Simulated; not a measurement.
## Cost against result

Saddle point of CH₇AlO₃, singlet (AlH₃O₃ ([OH][Al]([OH])[OH]) + CH₄ → CH₅AlO₂ ([CH3][Al]([OH])[OH]) + H₂O (still joined by a long Al–O bond); bonds formed: Al1–C6, O2–H5; bonds broken: H5–C6; bonds weakened to dative contacts: Al1–O2), PBE0-D4/def2-TZVP structure:

```
atom    x (Å)    y (Å)    z (Å)
 Al1   0.5580   0.1658   0.2589
  O2  -0.0032   1.4759  -0.9123
  O3   0.6070   0.5454   1.9153
  O4   1.8196  -0.6505  -0.5521
  H5  -0.8222   0.5968  -0.7971
  C6  -1.3660  -0.5935  -0.1250
  H7   0.4276   1.5007  -1.7725
  H8   1.4087   0.7575   2.3874
  H9   2.4280  -1.2488  -0.1254
 H10  -1.8147  -0.5080   0.8676
 H11  -1.0655  -1.6306  -0.3055
 H12  -2.1773  -0.4108  -0.8392
```

Barriers are electronic and count from the start structure reached by relaxing down the imaginary mode.

Computed with an electronic-structure code (basis: as named in each row); correlated methods freeze the cores. B3LYP uses VWN-RPA correlation. Extrapolation: Hartree–Fock as exp(−7.88 √X), correlation as X^−2.97.

Times are rough, for one single point on 8 threads of a shared host (Intel Xeon).

The estimate by CCSD(T) at an estimated basis limit (MP2 extrapolated from triple and quadruple zeta, plus CCSD(T) − MP2 in triple zeta) is 1.517 eV.

| method | basis | time (s) | barrier (eV) | method less estimate |
| --- | --- | --- | --- | --- |
| HF | STO-3G | under 1 | 1.843 | 0.325 |
| PBE-D4 | STO-3G | under 1 | 0.675 | -0.842 |
| SPW92 | def2-SVP | under 1 | 0.658 | -0.859 |
| B3LYP-D4 | 6-31G | under 1 | 1.364 | -0.153 |
| PBE-D4 | def2-SVP | under 1 | 1.033 | -0.485 |
| PBE0-D4 | def2-SVP | under 1 | 1.160 | -0.357 |
| SPW92 | def2-TZVPP | under 1 | 0.871 | -0.647 |
| PBE-D4 | def2-TZVPP | 1 | 1.227 | -0.290 |
| BLYP-D4 | def2-TZVPP | 1 | 1.467 | -0.050 |
| B3LYP-D4 | def2-TZVPP | 1 | 1.522 | 0.004 |
| BHLYP-D4 | def2-TZVPP | 1 | 1.658 | 0.141 |
| PBE0-D4 | def2-TZVPP | 2 | 1.326 | -0.191 |
| CAM-B3LYP-D4 | def2-TZVPP | 2 | 1.505 | -0.012 |
| wB97M-V | def2-SVP | 2 | 1.246 | -0.272 |
| r2SCAN-D4 | def2-TZVPP | 2 | 1.315 | -0.202 |
| r2SCAN0-D4 | def2-TZVPP | 2 | 1.387 | -0.130 |
| CCSD(T) | def2-SVP | 2 | 1.506 | -0.011 |
| B2PLYP | def2-TZVPP | 3 | 1.547 | 0.030 |
| PBE-QIDH | def2-TZVPP | 3 | 1.423 | -0.094 |
| B97M-V | def2-TZVPP | 3 | 1.511 | -0.007 |
| wB97X-V | def2-TZVPP | 3 | 1.481 | -0.037 |
| wB97M-V | def2-TZVPP | 4 | 1.463 | -0.054 |
| RPA on PBE | def2-TZVPP | 4 | 1.531 | 0.013 |
| MP2 | def2-QZVPP | 10 | 1.478 | -0.039 |
| CCSD(T) | def2-TZVPP | 51 | 1.529 | 0.011 |

All methods are single points on the PBE0-D4 structures.

T1 diagnostic: at most 0.012.

Labels in which every atom is bracketed show which atoms are joined, not bond orders.
